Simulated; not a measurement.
Species: Zr XXIV. Configuration: [He] 2s2 2p5 3s2 3p5 3d1 (not the ground configuration). Method: scalar-relativistic Kohn-Sham, SCAN, spin-polarised, spherical densities, finite nucleus; open shells are filled with parallel spins first (spin-orbit coupling, left out, can overturn this in heavy ions); meta-GGA in the generalised Kohn-Sham scheme; Fermi nuclear charge, rms radius 4.2694 fm; computed with a radial shooting solver on a logarithmic mesh with Libxc functionals.

Local quantities along the radius. ELF = 1/(1 + alpha^2) is the electron localisation function; alpha = (tau - tau_W)/tau_unif compares the Pauli kinetic energy density with that of the uniform gas (summed over spins); s = |grad rho|/(2 (3 pi^2)^(1/3) rho^(4/3)) is the reduced gradient. tau is taken from the large components.

r (bohr),ELF,alpha,s
0.002911,1.000,0.02022,0.5046
0.003701,1.000,0.02169,0.4889
0.004743,0.999,0.02408,0.4809
0.006029,0.999,0.02761,0.4810
0.007665,0.999,0.03308,0.4889
0.009744,0.998,0.04179,0.5055
0.01239,0.997,0.05639,0.5323
0.01575,0.993,0.08250,0.5712
0.02002,0.983,0.1330,0.6242
0.02545,0.946,0.2386,0.6904
0.03235,0.819,0.4707,0.7550
0.04113,0.530,0.9409,0.7644
0.05228,0.309,1.496,0.6292
0.067,0.334,1.413,0.3954
0.08517,0.570,0.8679,0.3130
0.1083,0.770,0.5465,0.4036
0.1376,0.785,0.5227,0.5931
0.175,0.488,1.023,0.8056
0.2224,0.156,2.326,0.6481
0.2828,0.343,1.385,0.2481
0.3595,0.780,0.5316,0.3951
0.457,0.855,0.4113,0.7971
0.5809,0.740,0.5934,1.580
0.7444,0.298,1.533,3.680
0.9464,0.020,7.063,10.53
1.203,0.000,66.79,41.26

On this mesh the ELF has minima near r = 0.059, 0.22 bohr, which separate the shells, and maxima near 0.12 (0.80), 0.46 (0.86).

The calculation behind this needed 0.13 s of wall time on one thread (processor not recorded).
